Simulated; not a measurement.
Program: an electronic-structure code.

The input (input.yaml):

```yaml
crystal:
  periodic: [false, false, false]
  atoms:
    - { symbol: C, position_ang: [2.245224, -1.065928, 1.495747] }
    - { symbol: C, position_ang: [1.351444, -0.452697, 0.91703] }
    - { symbol: Si, position_ang: [0.055829, 0.589327, 0.094341] }
    - { symbol: "N", position_ang: [-1.082944, -0.315391, -0.839427] }
    - { symbol: H, position_ang: [0.761848, 1.531277, -0.813489] }
    - { symbol: H, position_ang: [-0.682675, 1.301546, 1.170092] }
    - { symbol: H, position_ang: [-0.78881, -0.745442, -1.711848] }
    - { symbol: H, position_ang: [-1.767816, -0.899793, -0.368245] }
magnetization:
  spin_polarized: true
  initial_magnetization: 1
basis:
  gaussian: { orbitals: def2-SVP }
hamiltonian:
  xc: b3lyp
  dispersion: d4
neb:
  order_check: false
  images: 5
  f_tol: 0.05
  max_iterations: 8
  initial_path: idpp
  final_atoms:
    - { symbol: C, position_ang: [2.24728339, -1.06334896, 1.49769097] }
    - { symbol: C, position_ang: [1.35228767, -0.45354339, 0.91717233] }
    - { symbol: Si, position_ang: [0.05631411, 0.58845575, 0.09462759] }
    - { symbol: "N", position_ang: [-1.08339857, -0.31521789, -0.83961692] }
    - { symbol: H, position_ang: [0.76183456, 1.52976223, -0.81359907] }
    - { symbol: H, position_ang: [-0.68230678, 1.29972587, 1.17036475] }
    - { symbol: H, position_ang: [-1.76923547, -0.89916156, -0.36907648] }
    - { symbol: H, position_ang: [-0.79067891, -0.74377305, -1.71336216] }
  n_images: 5
```

Launched with:

```bash
$ dft run input.yaml --threads 2 --pin off --max-ram 3072MiB --backend cpu --events-out ev --progress --plain --runs-dir out
```

Problem. What happens when this is run?

Solution. The input was rejected before any iteration.

```
Error: YAML parse error: error: line 35 column 3: unknown field `n_images`, expected one of images, spring, climbing, order_check, relax_end_points, f_tol, exx_force_gate, max_iterations, max_displacement, density_extrapolation, optimiser, initial_path, freeze_fraction, magnetization_jump, magnetization_bend, levels_near_fermi, parallel_images, constraints, final_atoms
  --> <input>:35:3
   |
33 |     - { symbol: H, position_ang: [-1.76923547, -0.89916156, -0.3690…
34 |     - { symbol: H, position_ang: [-0.79067891, -0.74377305, -1.7133…
35 |   n_images: 5
   |   ^ unknown field `n_images`, expected one of images, spring, climbing, order_check, relax_end_points, f_tol, exx_force_gate, max_iterations, max_displacement, density_extrapolation, optimiser, initial_path, freeze_fraction, magnetization_jump, magnetization_bend, levels_near_fermi, parallel_images, constraints, final_atoms
```

Run time: the B3LYP-D4/def2-SVP path search behind this (8 atoms in its input) lasted 0.02 s of wall time on 2 threads of Arm Neoverse V1. The host was shared with other jobs. The program was a development build.
